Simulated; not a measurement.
Sn2+, 48 electrons, occupied as [Kr] 4d8 5s2 6s2 (not the ground configuration). Calculated with a radial shooting solver on a logarithmic mesh with Libxc functionals: Dirac Kohn-Sham, PBE, spin-unpolarised, spherical densities, finite nucleus; open shells fill j = l - 1/2 first; Fermi nuclear charge, rms radius 4.6519 fm.

Unscreened Slater integrals over Kohn-Sham orbitals (hartree). Large and small components are both included.

| integral | value |
|---|---|
| F0(6s1/2,6s1/2) | 0.20889 |
| F0(6s1/2,5s1/2) | 0.25633 |
| G0(6s1/2,5s1/2) | 0.015283 |
| F0(6s1/2,4d5/2) | 0.27419 |
| G2(6s1/2,4d5/2) | 0.012215 |
| F0(6s1/2,4d3/2) | 0.27439 |
| G2(6s1/2,4d3/2) | 0.012014 |
| F0(5s1/2,5s1/2) | 0.45394 |
| F0(5s1/2,4d5/2) | 0.54862 |
| G2(5s1/2,4d5/2) | 0.077060 |
| F0(5s1/2,4d3/2) | 0.54957 |
| G2(5s1/2,4d3/2) | 0.074952 |
| F0(4d5/2,4d5/2) | 0.87340 |
| F2(4d5/2,4d5/2) | 0.44295 |
| F4(4d5/2,4d5/2) | 0.29359 |
| F0(4d5/2,4d3/2) | 0.87798 |
| F2(4d5/2,4d3/2) | 0.44515 |
| G2(4d5/2,4d3/2) | 0.44481 |
| G4(4d5/2,4d3/2) | 0.29485 |
| F0(4d3/2,4d3/2) | 0.88265 |
| F2(4d3/2,4d3/2) | 0.44748 |

Run time: the run behind this took 0.13 s on one thread (processor not recorded).
